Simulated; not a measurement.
`[CH3][Al@H-]1[SH+][Al@@H-]([CH3])[SH+]1` at its PBE0-D4/def2-TZVP geometry, where that method's forces vanish. Total charge 0; spin multiplicity 1.

```xyz
16

C    -0.1522    1.9497   -2.0582
Al   -1.0060    1.4882   -0.3641
S    -1.6831   -0.7907   -0.4042
Al   -0.3155   -0.9523    1.5341
C     1.0547   -2.3157    1.2591
S     0.6519    1.2088    1.3173
H     0.6452    1.2499   -2.3268
H    -0.8780    1.9492   -2.8771
H     0.2903    2.9496   -2.0158
H    -2.1910    2.2584    0.3489
H    -0.7272   -1.1881   -1.2632
H    -1.3153   -0.8363    2.7557
H     0.6117   -3.3154    1.2173
H     1.7800   -2.3149    2.0784
H     1.6113   -2.1651    0.3289
H     1.6232    0.8246    0.4697
```

What forces (eV/Å) does r2SCAN-D4/def2-TZVPP give on these atoms? (Best estimate.)

Computed: 
```
C1  -0.031  0.006  0.035
Al2 -0.016  0.013  0.007
S3  -0.053 -0.037 -0.028
Al4 -0.011 -0.002  0.018
C5  -0.035  0.020  0.023
S6   0.040  0.042  0.040
H7  -0.010  0.021 -0.010
H8   0.030  0.008 -0.005
H9   0.001 -0.017 -0.026
H10  0.019 -0.006 -0.020
H11  0.007 -0.002 -0.004
H12  0.021 -0.011 -0.016
H13  0.031  0.004 -0.002
H14  0.002 -0.020 -0.023
H15  0.000 -0.016  0.019
H16  0.005 -0.004 -0.006
```

Wall-clock times of runs on this molecule (16 atoms): PBE0-D4/def2-TZVPP single point, 11 s; r2SCAN-D4/def2-TZVPP single point, 13 s; PBE0-D4/def2-TZVP relaxation, 1.9 min; PBE0-D4/def2-TZVP vibrational analysis, 10 min. They ran on 4 threads of Arm Neoverse V2. The hosts were shared with other jobs. The program was a development build.
